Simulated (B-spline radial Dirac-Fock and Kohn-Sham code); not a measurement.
**Total and shell-resolved photoionisation of Ac⁺**

System: the Ac⁺ ion, 1s2 2s2 2p6 3s2 3p6 3d10 4s2 4p6 4d10 4f14 5s2 5p6 5d10 6s2 6p6 7s2.

The computed values come from a radial finite-basis atomic code: the independent-particle Dirac-Slater model, thresholds from Dirac-Fock.

Computed thresholds (eV): K 106767.0, L1 19867.6, L2 19097.4, L3 15885.6, M1 5024.7, M2 4678.1, M3 3937.9, M4 3387.0, M5 3236.5, N1 1291.4, N2 1136.5, N3 945.3, N4 696.1, N5 660.7, N6 331.9, N7 323.3, O1 294.0, O2 233.5, O3 191.0, O4 99.57, O5 93.36, P1 55.86, P2 36.69, P3 29.48, Q1 10.54.

```
photon energy (eV)  total (b)  K (%)  L (%)  M (%)  N (%)  O (%)  P (%)  Q (%)
              33.9  4.627e+06      –      –      –      –      –   99.1    0.9
              40.7  5.725e+06      –      –      –      –      –   99.4    0.6
              41.7  5.313e+06      –      –      –      –      –   99.4    0.6
              61.5  1.774e+06      –      –      –      –      –   98.8    1.2
                89     652700      –      –      –      –      –   97.9    2.1
              90.3     630200      –      –      –      –      –   97.9    2.1
               101  9.951e+06      –      –      –      –   95.1    4.8    0.1
               231     665900      –      –      –      –   83.2   16.1    0.6
               314     599900      –      –      –      –   87.8   11.7    0.5
               547  4.509e+06      –      –      –   90.9    8.3    0.8    0.0
              1260  1.610e+06      –      –      –   90.3    9.0    0.7    0.0
              1460  1.231e+06      –      –      –   89.8    9.4    0.7    0.0
              1470  1.214e+06      –      –      –   89.8    9.5    0.7    0.0
              2940     273700      –      –      –   86.5   12.5    1.0    0.0
              3100     242700      –      –      –   86.2   12.7    1.0    0.0
              6260     196600      –      –   76.6   19.5    3.5    0.4    0.0
              6660     168600      –      –   76.6   19.5    3.6    0.4    0.0
              9960      61220      –      –   76.2   19.4    3.9    0.5    0.0
             10000      60600      –      –   76.2   19.4    3.9    0.5    0.0
             30300      13370      –   75.0   18.9    4.9    1.1    0.2    0.0
             64800       1769      –   75.6   18.3    4.8    1.1    0.2    0.0
             93400      656.1      –   75.6   18.2    4.8    1.1    0.2    0.0
            158000      724.7   78.3   16.4    3.9    1.0    0.2    0.0    0.0
```

Run: 6.5 s of CPU time on 1 thread of Intel(R) Xeon(R) Platinum 8375C CPU @ 2.90GHz (shared host), peak memory 0.50 GiB.
